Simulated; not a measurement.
[RuCp(C6H5OH)]+ (C₁₁H₁₁ORu⁺). Total charge 1; singlet. Geometry PBE-D4/def2-SVP; atoms count from 1.

Cartesian coordinates in Å:
```
Ru 0.159 0.042 -0.158
C 1.695 0.813 -1.501
C 2.320 0.322 -0.299
C 1.824 1.098 0.809
C 0.893 2.063 0.294
C 0.810 1.889 -1.133
H 1.872 0.441 -2.518
H 3.055 -0.491 -0.239
H 2.107 0.972 1.862
H 0.344 2.808 0.885
H 0.193 2.481 -1.821
C -1.354 -0.668 1.421
O -1.527 -0.322 2.703
C -0.381 -1.681 1.140
C -0.176 -2.135 -0.198
C -0.896 -1.540 -1.279
C -1.804 -0.468 -1.017
C -2.008 -0.015 0.325
H -2.189 0.393 2.784
H 0.191 -2.105 1.978
H 0.573 -2.915 -0.398
H -0.703 -1.857 -2.314
H -2.317 0.039 -1.846
H -2.683 0.834 0.518
```

In the def2 sets Ru takes a core potential; there is no spin–orbit coupling.

(1) Estimate the Mulliken populations from the PBE0/def2-TZVP orbitals of the program.

(2) And the Mayer bond orders between heavy atoms (over 0.3)?

Results:

(1) 
| atom | charge (e) | d electrons |
| --- | --- | --- |
| Ru1 | 0.35 | 6.62 |
| C2 | -0.12 | – |
| C3 | -0.13 | – |
| C4 | -0.12 | – |
| C5 | -0.14 | – |
| C6 | -0.13 | – |
| H7 | 0.17 | – |
| H8 | 0.18 | – |
| H9 | 0.18 | – |
| H10 | 0.17 | – |
| H11 | 0.18 | – |
| C12 | 0.29 | – |
| O13 | -0.34 | – |
| C14 | -0.15 | – |
| C15 | -0.14 | – |
| C16 | -0.10 | – |
| C17 | -0.16 | – |
| C18 | -0.17 | – |
| H19 | 0.35 | – |
| H20 | 0.17 | – |
| H21 | 0.17 | – |
| H22 | 0.16 | – |
| H23 | 0.17 | – |
| H24 | 0.16 | – |
Mulliken values depend strongly on the basis.

(2) Ru1–C2 0.48 (2.18 Å); Ru1–C3 0.49 (2.18 Å); Ru1–C4 0.47 (2.20 Å); Ru1–C5 0.47 (2.20 Å); Ru1–C6 0.49 (2.19 Å); Ru1–C12 0.32 (2.30 Å); Ru1–C14 0.43 (2.22 Å); Ru1–C15 0.45 (2.20 Å); Ru1–C16 0.42 (2.21 Å); Ru1–C17 0.44 (2.20 Å); Ru1–C18 0.44 (2.22 Å); C2–C3 1.19 (1.44 Å); C2–C6 1.19 (1.44 Å); C3–C4 1.19 (1.44 Å); C4–C5 1.20 (1.44 Å); C5–C6 1.18 (1.44 Å); C12–O13 1.24 (1.34 Å); C12–C14 1.17 (1.43 Å); C12–C18 1.15 (1.43 Å); C14–C15 1.19 (1.43 Å); C15–C16 1.19 (1.43 Å); C16–C17 1.20 (1.43 Å); C17–C18 1.19 (1.43 Å).
